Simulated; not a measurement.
Input (PBE-QIDH/def2-TZVPD):

Input:
```yaml
crystal:
  periodic: [false, false, false]
  atoms:
    - {symbol: Si, position_ang: [-0.01747651, 0.01787335, 0.74815160]}
    - {symbol: Cl, position_ang: [1.14481131, 1.35055980, -0.31392892]}
    - {symbol: Cl, position_ang: [-1.13041889, -1.36527904, -0.30219592]}
basis:
  gaussian:
    orbitals: def2-TZVPD
hamiltonian:
  xc: {name: PBE-QIDH}
magnetization: {spin_polarized: true, initial_magnetization: 2}
correlation: {electrons: outside_noble_gas}
```

End of the output:

```
WARN dft: RAYON_NUM_THREADS=1 ignored (pool sized by the plan → 1); use --threads N
Functional definition: PBE-QIDH
integrals: 0.14 GiB planned
804 factors; integrals over basis functions are off by at most 1.0e-3 eV
mean field: 0.78 GiB planned
mean field evaluation 1: about -32899.3706 eV, gradient 9.0e0 eV
mean field evaluation 2: about -32899.5309 eV, gradient 9.1e0 eV
mean field evaluation 4: about -32900.3993 eV, gradient 1.9e0 eV
mean field evaluation 8: about -32900.4674 eV, gradient 2.7e-1 eV
mean field evaluation 16: about -32900.4694 eV, gradient 1.2e-3 eV
mean field -32900.46940018 eV, -1209.0699497177 hartree, gradient 9.9e-6 eV, S^2 2.006202; 0 other end points of the search recorded, 0 dependent functions left out
15 core orbitals not correlated
reference -32900.46941852 eV, -1209.0699503915 hartree; 10, 8 occupied and 110, 112 virtual orbitals, 804 factors
second order -13.72142392 eV of doubles, -0.00000000 eV of singles
Total energy: -32905.04322649 eV, -1209.2380347343 hartree
```
